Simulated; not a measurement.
A set of 12 reactions (group exchange), with CCSD(T)/CBS values in kJ/mol:

| reaction | ΔE |
| --- | --- |
| `BCCO` + `C=CNCC` → `BNC=C` + `CCCCO` | -175.6 |
| `[NH2][AlH][Cl]` + `CCCCNC` → `CN[CH2][AlH][NH2]` + `CCCCl` | 207.9 |
| `COC(C)S` + `C#[C][AlH][F]` → `C#[C][Al]([CH3])[F]` + `COCS` | -32.5 |
| `B/C(C)=C/F` + GeH₄ → `C/[C]([GeH3])=C\F` + BH₃ | 51.6 |
| `O[SiH2]C(F)F` + `O[SiH](O)CF` → `O[SiH2]C[SiH](O)O` + `FC(F)F` | -144.7 |
| `C[SiH](F)CCl` + CH₄ → `C[SiH](C)CCl` + H–F | 143.6 |
| `C#[C][GeH2][C]#C` + CH₄ → `C#[C][GeH2][CH3]` + `C#C` | 29.0 |
| `CO[SiH2]C` + `CC1=CCCO1` → `CO[SiH](C)C` + `C1=COCC1` | -25.0 |
| `[CH3][Ge][NH2]` + `CBr` → `[CH3][Ge][Br]` + CH₃NH₂ | -34.6 |
| `F[SiH2][CH2][GeH3]` + `OC/N=C\F` → `F/C=N/[SiH2]F` + `OC[CH2][GeH3]` | -54.7 |
| `CC(F)[SiH3]` + `CO[SiH](O)Br` → `O[SiH](Br)O[SiH3]` + `CC(C)F` | -203.6 |
| `N=C=C(F)[SeH]` + `[AlH2][NH][SiH3]` → `[SiH3][NH][AlH][SeH]` + `N=C=CF` | -166.3 |

Computed with an electronic-structure code on PBE0-D4/def2-TZVP structures; ΔE is electronic, products minus reactants. CCSD(T)/CBS adds triple-zeta CCSD(T) − MP2 to the extrapolated MP2 energy (def2 sets, frozen cores). This one scheme is used for every species. Double bonds are as drawn, so ΔE can hold a change between cis and trans. Functionals use def2-TZVPP. B3LYP here is the variant with VWN-RPA as its local correlation; programs differ in this. For Br, Ge, Se outer-core shells are correlated without core-valence functions, which leaves a few kJ/mol of doubt a bond. Scalar relativity is left out up to krypton. Each species was taken in one conformer, which may not be the lowest.

(1) Give the mean, mean absolute and largest difference (level minus CCSD(T)/CBS, kJ/mol) for: r2SCAN-D4, PBE0-D4, B3LYP-D4, ωB97X-V, ωB97M-V, PBE, PBE0, HF/def2-TZVPP, SCS-MP2/def2-TZVPP, CCSD/def2-TZVPP, CCSD(T)/def2-TZVPP, SCS-MP2/def2-QZVPP, MP2/CBS(def2), CCSD/CBS(def2). (An estimate is asked.)

The largest T1 diagnostic in the set is 0.014, for `N=C=CF` (customary mark 0.02).

CCSD(T)/CBS is a level of theory with its own doubt, and the functionals carry their triple-zeta basis error, so these figures describe this set and don't rank the functionals.

Answers

(1) Computed: 
| level | mean | mean absolute | largest |
| --- | --- | --- | --- |
| r2SCAN-D4 | 2.5 | 5.3 | 15.3 |
| PBE0-D4 | 1.1 | 6.4 | 12.7 |
| B3LYP-D4 | 2.9 | 6.0 | 10.3 |
| ωB97X-V | 3.2 | 4.1 | 8.5 |
| ωB97M-V | 1.4 | 3.6 | 7.8 |
| PBE | 4.5 | 9.7 | 23.5 |
| PBE0 | 2.0 | 6.0 | 15.3 |
| HF/def2-TZVPP | 2.2 | 9.7 | 27.5 |
| SCS-MP2/def2-TZVPP | 1.9 | 4.1 | 8.3 |
| CCSD/def2-TZVPP | 0.9 | 1.9 | 4.6 |
| CCSD(T)/def2-TZVPP | 1.1 | 2.4 | -6.7 |
| SCS-MP2/def2-QZVPP | 1.3 | 3.4 | 6.3 |
| MP2/CBS(def2) | -1.3 | 3.1 | -9.0 |
| CCSD/CBS(def2) | -0.2 | 2.0 | -3.3 |

Wall times of runs on species here (2 to 19 atoms): PBE0-D4/def2-TZVPP single point (47 runs), 0.15 to 6 s each on 2 to 4 threads, plus one NVIDIA H100 GPU for 3 of the runs; r2SCAN-D4/def2-TZVPP single point (47 runs), 0.5 to 8 s each on 2 to 4 threads, plus one NVIDIA H100 GPU for 3 of the runs; B97M-V/def2-TZVPP single point (33 runs), 0.45 to 15 s each on 2 to 4 threads; CCSD(T)/def2-QZVPP single point (8 runs), 0.75 to 44 s each on 2 to 4 threads, plus one NVIDIA H100 GPU for 2 of the runs; PBE0-D4/def2-TZVP relaxation (47 runs), 0.76 s to 4.5 min each on 2 to 4 threads, plus one NVIDIA H100 GPU for 4 of the runs; PBE0-D4/def2-TZVP vibrational analysis (33 runs), 1.2 s to 4.5 min each on 2 to 4 threads. They ran on various AMD EPYC, Arm Neoverse and Intel Xeon processors (where recorded). Some hosts and some GPUs were shared, and the program was a development build.
